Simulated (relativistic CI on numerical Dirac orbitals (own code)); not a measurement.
## Radial parameters of Pa⁸³⁺

Calculated at this level of theory: Dirac-Coulomb-Breit CI, KLI orbitals optimised for each configuration, a model potential for QED, unscaled Slater integrals (own radial code, finite nucleus).

Slater integrals F^k, G^k are unscaled and averaged over j, outside the closed core 1s2; ζ comes from projecting the Hamiltonian with its Breit term on Σ l·s of the shell.

- 2s2.2p4: F^2(2p,2p) = 1.7772e+06, ζ(2p) = 2.0175e+07 cm⁻¹; <r>(2p) = 0.05178, <r^2>(2p) = 0.003308 (bohr units).
- 2s.2p5: G^1(2s,2p) = 1.9757e+06, ζ(2p) = 2.0152e+07 cm⁻¹; <r>(2s) = 0.05627, <r^2>(2s) = 0.003811, <r>(2p) = 0.05181, <r^2>(2p) = 0.003313 (bohr units).
- 2s2.2p3.3s: F^2(2p,2p) = 1.7851e+06, ζ(2p) = 2.0362e+07, G^1(2p,3s) = 201960 cm⁻¹; <r>(2p) = 0.05156, <r^2>(2p) = 0.003281, <r>(3s) = 0.1352, <r^2>(3s) = 0.02101 (bohr units).

Averages of the first 10 configurations, taken without configuration mixing, which lowers the lowest level and can move excited configurations by several eV; other configurations of the list can lie among them:

```
Configuration  Parity  States  Average energy above the lowest level (eV)
      2s2.2p4    even      15                                      2511.6
       2s.2p5     odd      12                                      5610.5
          2p6    even       1                                      8791.3
   2s2.2p3.3s     odd      40                                     16787.7
   2s2.2p3.3p    even     120                                     17686.3
       2p5.3s     odd      12                                     22987.9
   2s2.2p3.3d     odd     200                                     18355.1
       2p5.3p    even      36                                     23868.6
       2p5.3d     odd      60                                     24538.2
    2s.2p4.3s    even      60                                     19846.6
```

The calculation behind this took 0.6 s of wall time on one thread (processor not recorded).
